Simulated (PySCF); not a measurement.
SMILES CC(C)CC[SeH] (C5H12Se), singlet (GFN2-xTB optimised geometry):

```
18

C      1.909     0.610     1.301
C      1.343     0.045     0.000
C      1.854    -1.378    -0.216
C     -0.191     0.045     0.000
C     -0.781     1.443     0.000
Se    -2.746     1.426    -0.211
H      1.535     0.046     2.153
H      1.639     1.655     1.430
H      2.995     0.543     1.297
H      1.689     0.669    -0.832
H      1.483    -1.783    -1.155
H      2.941    -1.393    -0.242
H      1.521    -2.027     0.592
H     -0.551    -0.504     0.874
H     -0.542    -0.484    -0.890
H     -0.419     2.027    -0.849
H     -0.567     1.987     0.920
H     -2.995     0.647     0.982
```

Method: PBE/def2-SVP in PySCF.

Task: What are the frontier orbital energies and the dipole moment?

Result: HOMO-2 -7.80 eV, HOMO-1 -7.21 eV, HOMO -5.04 eV, LUMO -0.38 eV, LUMO+1 0.55 eV; dipole moment 1.59 D.

On the same geometry PBE0/def2-SVP run with PySCF 2.14.0 gives HOMO-2 -9.24 eV, HOMO-1 -8.46 eV, HOMO -6.26 eV, LUMO 0.54 eV, LUMO+1 1.50 eV; dipole moment 1.67 D.

Meta-Löwdin charges at PBE/def2-SVP: C1 -0.31, C2 -0.04, C3 -0.30, C4 -0.17, C5 -0.24, Se6 -0.06, H7 0.09, H8 0.10, H9 0.10, H10 0.08, H11 0.10, H12 0.10, H13 0.10, H14 0.09, H15 0.10, H16 0.11, H17 0.11, H18 0.05.
